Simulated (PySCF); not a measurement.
**Two-component Hartree-Fock for At- (astatine, charge -1)**

Start: [Rn]. Calculated with PySCF 2.14 in x2c-TZVPall-2c with one added diffuse shell each of s, p, d, f type (12s12p10d4f, 126 functions): generalised Hartree-Fock with the X2C-1e Hamiltonian and a Gaussian nucleus; one run each with spin-orbit coupling (SO) switched off, then screened by Boettger's factors.

```
spinor shell  electrons  ε, spin-free (eV)  ε, screened SO (eV)  weight of nominal j (screened SO)  rms radius, screened SO (bohr)
       1s1/2          2           -96281.4             -96233.1                              1.000                          0.0172
       2s1/2          2           -17614.3             -17599.0                              1.000                          0.0694
       2p1/2          2           -15007.0             -16898.6                              1.000                          0.0585
       2p3/2          4           -15007.0             -14294.5                              1.000                          0.0672
       3s1/2          2            -4368.7              -4363.6                              1.000                           0.177
       3p1/2          2            -3618.4              -4047.6                              1.000                           0.169
       3p3/2          4            -3618.4              -3452.8                              1.000                           0.186
       3d3/2          4            -2871.6              -2944.2                              1.000                           0.163
       3d5/2          6            -2871.6              -2819.4                              1.000                           0.167
       4s1/2          2            -1064.7              -1063.1                              1.000                           0.386
       4p1/2          2            -814.98              -923.37                              1.000                           0.388
       4p3/2          4            -814.98              -772.77                              1.000                           0.423
       4d3/2          4            -529.47              -546.10                              1.000                           0.429
       4d5/2          6            -529.47              -517.24                              1.000                           0.440
       4f5/2          6            -216.18              -219.14                              1.000                           0.452
       4f7/2          8            -216.18              -212.64                              1.000                           0.455
       5s1/2          2            -205.31              -204.96                              1.000                           0.843
       5p1/2          2            -130.69              -152.65                              1.000                           0.897
       5p3/2          4            -130.69              -122.08                              1.000                           0.979
       5d3/2          4            -42.206              -44.708                              1.000                            1.18
       5d5/2          6            -42.206              -40.361                              1.000                            1.22
       6s1/2          2            -18.502              -18.546                              1.000                            2.19
       6p1/2          2             -3.158               -5.722                              1.000                            2.69
       6p3/2          4             -3.158               -2.304                              1.000                            3.31
```

```tsv
quantity	spin-free	screened SO
E (hartree)	-22849.43973	-22897.94141
M_J	0	0
⟨J²⟩	0.000	0.000
⟨L²⟩	0.000	0.369
⟨S²⟩	0.000	0.369
```

Breit and QED terms are absent; they matter most for the inner s and p1/2 levels.

Densities and radii are taken from the X2C orbitals without a picture-change correction, which distorts them close to the nucleus.

Without spin-orbit coupling the j labels of p, d and f shells carry no meaning; the spin-free column gives the mean over the occupied spinors of each nl shell.

Time and hardware: of two timed runs behind this, the shorter took 9.6 s of wall time and the longer 12 s, on one thread of Arm Neoverse V1. The hosts were shared with other jobs, which can slow a run. Work shared with other runs, such as the integrals, isn't counted.
